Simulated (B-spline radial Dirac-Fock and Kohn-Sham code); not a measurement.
In the model described below, an M5 (3d5/2) vacancy in atomic francium in the configuration [Rn] 7s1, lives for 0.21 fs, which corresponds to a natural width of 3.17 eV. Out of 1000 such holes, about 36 decay by emitting a photon and the rest by ordinary Auger emission. The strongest X-ray line is Mα1 (M5-N7) at 2745.4 eV, with 92 % of the radiative rate. The strongest electron group is M5-N6N7 near 2446 eV, with 18 % of the non-radiative rate. The recommended width for the element is 2.98 eV (Campbell and Papp 2001).

Model: independent-particle radiative and Coulomb Auger rates from relativistic LDA hole-state orbitals, with Dirac-Fock energies. Program: a radial B-spline solver.

Values without a named source are computed, but for edge energies of neutral atoms, which are taken from tables.
